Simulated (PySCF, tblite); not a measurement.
Isomers of C7H11NOSi. Computed with GFN2-xTB (tblite): harmonic, unscaled wavenumbers at the GFN2-xTB geometry, gas phase. Against measured fundamentals such values can be off by several per cent, at times by over 20. Modes of hydrogen on silicon can be 10 to 20 % off. One conformer each.

Electronic energies: PBE0/pcSseg-1 single points on the GFN2-xTB geometries (PySCF, gas phase).

```csv
SMILES,"electronic energy, lowest = 0 (kJ/mol)"
C=C1C[C@](C#N)(OCC)[SiH2]1,268.0
NCc1cccc(O[SiH3])c1,0.0
CC(=O)[C@@H]1C[C@]1([SiH3])CC#N,162.5
C=Cc1cnc(CC[SiH3])o1,131.9
C=CCCc1cnoc1[SiH3],262.1
C=C(C#C[SiH2]C)NC(C)=O,161.7
CCC/C=C\[Si@@H](C#N)C=O,169.6
```

Q: How do GFN2-xTB zero-point energies change the relative energies?

A: 
| SMILES | ZPE (kJ/mol) | of it from modes above 1550 cm⁻¹ | electronic (kJ/mol) | with ZPE, lowest = 0 (kJ/mol) | lowest mode (cm⁻¹) | rings |
| --- | --- | --- | --- | --- | --- | --- |
| NCc1cccc(O[SiH3])c1 | 421.1 | 219.3 | 0.0 | 0.0 | 28 | 1 |
| C=Cc1cnc(CC[SiH3])o1 | 417.7 | 206.1 | 131.9 | 128.5 | 27 | 1 |
| C=C(C#C[SiH2]C)NC(C)=O | 411.8 | 227.8 | 161.7 | 152.4 | 7i | 0 |
| CC(=O)[C@@H]1C[C@]1([SiH3])CC#N | 412.1 | 210.7 | 162.5 | 153.5 | 32 | 1 |
| CCC/C=C\[Si@@H](C#N)C=O | 420.8 | 225.7 | 169.6 | 169.3 | 22 | 0 |
| C=CCCc1cnoc1[SiH3] | 417.0 | 206.4 | 262.1 | 258.0 | 35 | 1 |
| C=C1C[C@](C#N)(OCC)[SiH2]1 | 417.3 | 213.4 | 268.0 | 264.1 | 30 | 1 |

The zero-point energies span 9.3 kJ/mol, from `C=C(C#C[SiH2]C)NC(C)=O` to `NCc1cccc(O[SiH3])c1`. Slightly imaginary modes are left out of the zero-point energy: `C=C(C#C[SiH2]C)NC(C)=O` 6.9i cm⁻¹. The order is unchanged.

Q: And how do the electronic energies of GFN2-xTB itself compare?

A: `NCc1cccc(O[SiH3])c1` 0.0; `C=Cc1cnc(CC[SiH3])o1` 160.5; `C=C(C#C[SiH2]C)NC(C)=O` 317.4; `CC(=O)[C@@H]1C[C@]1([SiH3])CC#N` 274.5; `CCC/C=C\[Si@@H](C#N)C=O` 444.1; `C=CCCc1cnoc1[SiH3]` 289.1; `C=C1C[C@](C#N)(OCC)[SiH2]1` 368.7 kJ/mol, lowest = 0. Against the energies above, taken from the same isomer `NCc1cccc(O[SiH3])c1`, the largest difference is 274.5 kJ/mol.

Q: What do entropy and thermal enthalpy add at 298.15 K and 1 bar (rigid rotor, harmonic oscillator, one conformer each)?

A: 
```csv
SMILES,point group,symmetry number,S (J/(mol K)),H − H(0) (kJ/mol),ZPE + H − H(0) − TS (kJ/mol)
NCc1cccc(O[SiH3])c1,C1,1,440.1,31.59,321.5
C=Cc1cnc(CC[SiH3])o1,C1,1,436.5,31.40,318.9
CC(=O)[C@@H]1C[C@]1([SiH3])CC#N,C1,1,460.6,34.75,309.5
C=CCCc1cnoc1[SiH3],C1,1,448.3,32.49,315.8
C=C1C[C@](C#N)(OCC)[SiH2]1,C1,1,457.8,34.57,315.3
```

Not tabulated: `C=C(C#C[SiH2]C)NC(C)=O` (lowest mode only 7i cm⁻¹); `CCC/C=C\[Si@@H](C#N)C=O` (lowest mode only 22 cm⁻¹).

Wall-clock times with 21 atoms in the input: PBE0/pcSseg-1 NMR shielding in PySCF (7 runs), 40 s to 2.7 min each. They ran on one thread of various Arm Neoverse and Intel Xeon processors. Each time covers all that its run computed. The hosts were shared with other jobs.
